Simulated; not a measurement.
The numbers below are computed, except where a source is named.
Ionisation ladder of tungsten, from W I to W XXII. Each ion is in the ground configuration listed by NIST, and IE = E(next ion) - E(this ion). Level of theory: Dirac Kohn-Sham, exchange-only PBE, spin-unpolarised, spherical densities, finite nucleus; open shells fill j = l - 1/2 first; Fermi nuclear charge, rms radius 5.3658 fm (a radial shooting solver on a logarithmic mesh with Libxc functionals).

| species | configuration | E (hartree) | IE, Delta-SCF (eV) | <r> HOMO (bohr) | IE, NIST (eV) | kind | error (eV) |
|---|---|---|---|---|---|---|---|
| W I | [Xe] 4f14 5d4 6s2 | -16158.9917 | 8.060 | 2.07 | 7.864 | exp. | +0.196 |
| W II | [Xe] 4f14 5d4 6s1 | -16158.6955 | 14.926 | 1.97 | 16.4 | semi-emp. | -1.444 |
| W III | [Xe] 4f14 5d4 | -16158.1470 | 24.644 | 1.88 | 26.0 | semi-emp. | -1.356 |
| W IV | [Xe] 4f14 5d3 | -16157.2414 | 36.531 | 1.76 | 38.2 | semi-emp. | -1.669 |
| W V | [Xe] 4f14 5d2 | -16155.8989 | 49.511 | 1.66 | 51.6 | semi-emp. | -2.089 |
| W VI | [Xe] 4f14 5d1 | -16154.0794 | 63.400 | 1.59 | 64.77 | semi-emp. | -1.370 |
| W VII | [Xe] 4f14 | -16151.7495 | 120.26 | 0.605 | 122.0 | semi-emp. | -1.8 |
| W VIII | [Xe] 4f13 | -16147.3301 | 138.80 | 1.18 | 141 | semi-emp. | -2.4 |
| W IX | [Kr] 4d10 4f14 5s2 5p4 | -16142.2293 | 157.34 | 0.595 | 160 | semi-emp. | -2.9 |
| W X | [Kr] 4d10 4f14 5s2 5p3 | -16136.4473 | 176.47 | 1.16 | 179 | semi-emp. | -2.5 |
| W XI | [Kr] 4d10 4f14 5s2 5p2 | -16129.9621 | 207.15 | 0.585 | 209 | semi-emp. | -1.7 |
| W XII | [Kr] 4d10 4f13 5s2 5p2 | -16122.3494 | 232.59 | 1.05 | 232 | semi-emp. | +1.0 |
| W XIII | [Kr] 4d10 4f14 5s2 | -16113.8020 | 256.04 | 0.575 | 258 | semi-emp. | -2.3 |
| W XIV | [Kr] 4d10 4f13 5s2 | -16104.3929 | 290.29 | 0.560 | 291 | semi-emp. | -0.4 |
| W XV | [Kr] 4d10 4f12 5s2 | -16093.7250 | 326.03 | 0.546 | 325 | semi-emp. | +0.7 |
| W XVI | [Kr] 4d10 4f11 5s2 | -16081.7437 | 365.70 | 0.534 | 362 | semi-emp. | +3.8 |
| W XVII | [Kr] 4d10 4f11 5s1 | -16068.3046 | 390.12 | 0.530 | 388 | semi-emp. | +2.2 |
| W XVIII | [Kr] 4d10 4f11 | -16053.9681 | 420.50 | 0.526 | 421 | semi-emp. | -0.2 |
| W XIX | [Kr] 4d10 4f10 | -16038.5150 | 460.44 | 0.515 | 462 | semi-emp. | -1.7 |
| W XX | [Kr] 4d10 4f9 | -16021.5942 | 501.68 | 0.505 | 503 | semi-emp. | -0.9 |
| W XXI | [Kr] 4d10 4f8 | -16003.1579 | 544.17 | 0.495 | 543 | semi-emp. | +0.8 |
| W XXII | [Kr] 4d10 4f7 | -15983.1598 | 587.90 | 0.486 | 595 | semi-emp. | -6.6 |

Reference values: NIST Atomic Spectra Database (exp. = measured, semi-emp. = semi-empirical, theory = theoretical value adopted there). Errors are taken from the NIST values before rounding. The ionisation energy per charge of the ion left behind rises most, in proportion, at W VII ([Xe] 4f14), from 10.567 to 17.180 eV. Against the entries that are not theoretical the mean signed error is -1.3 % and the largest -8.8 %. Spin polarisation and multiplet splitting are left out, so open shells lie too high by an amount that depends on their filling.

Beside tabulated values, note that spin-unpolarised runs miss the spin-polarisation part of the exchange energy of open shells.

Timing: 23 timed runs behind this needed 0.13 to 3.8 s of wall time each (median 0.15 s), on one thread (processor not recorded).
